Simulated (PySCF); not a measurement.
## [Gd(MeCOO)]2+ at several levels of theory

Computed with PySCF 2.14.0 (density fitting, no spin-orbit coupling) at the geometry relaxed with PBE0:

```xyz
8
[Gd(MeCOO)]2+ (singlet in the valence; each metal's 4f electrons, 7 of them, lie in its core potential, out of spins and levels)
Gd    0.0199    0.0000   -0.4808
O     1.0753    0.0000    1.3546
O    -1.0886    0.0000    1.3298
C    -0.0175    0.0000    2.0655
C    -0.0279    0.0000    3.5181
H    -1.0499    0.0000    3.9150
H     0.5443   -0.8769    3.8771
H     0.5443    0.8769    3.8771
```

| level | basis | state | HOMO (eV) | gap (eV) | charge on Gd1 (e) | population of f-type functions on Gd1 (polarisation alone where 4f lies in the core) | dipole about the centre of mass (D) | largest force component (eV/Å) |
| --- | --- | --- | --- | --- | --- | --- | --- | --- |
| PBE0 | Gd lcecp-1-SVP with ECP53, O def2-SVP, C def2-SVP, H def2-SVP | singlet | -19.37 | 6.34 | 1.88 | 0.06 | 2.05 | 0.01 |
| B3LYP | the same | singlet | -19.09 | 5.66 | 1.85 | 0.06 | 1.92 | 0.40 |
| PBE | the same | singlet | -17.83 | 3.96 | 1.76 | 0.06 | 1.26 | 1.06 |
| TPSSh | the same | singlet | -18.50 | 5.17 | 1.86 | 0.06 | 1.87 | 0.60 |
| PBE0 | Gd lcecp-1-TZVP with ECP53, O def2-TZVP, C def2-TZVP, H def2-TZVP | singlet | -19.27 | 6.41 | 2.02 | 0.06 | 1.97 | 0.59 |

In the lcecp rows the 4f levels are missing from HOMO and gap, and the state counts the valence alone.

Charges are Mulliken's, which hang on the basis. The relaxation used the grid (50, 194), these runs (75, 302) or, all-electron (x2c bases, spin-free X2C Hamiltonian), (99, 590).

**Question.** What does TPSS with Gd lcecp-1-SVP with ECP53, O def2-SVP, C def2-SVP, H def2-SVP give here?

**Answer.** state singlet, HOMO (eV) -17.88, gap (eV) 4.25, charge on Gd1 (e) 1.82, population of f-type functions on Gd1 (polarisation alone where 4f lies in the core) 0.06, dipole about the centre of mass (D) 1.59, largest force component (eV/Å) 1.02. Time: 7.2 s on 2 threads of AMD EPYC 9R45 96-Core Processor (Zen 5), on a shared host, from an already converged density.

In the first row's basis the gap widens with exact exchange: 4.0 to 4.2 eV for PBE, TPSS (none); 5.2 to 6.3 eV for TPSSh, B3LYP, PBE0 (a fixed share).

An lcecp potential fixes the number of 4f electrons, so in runs with it no electron can move into or out of that shell.
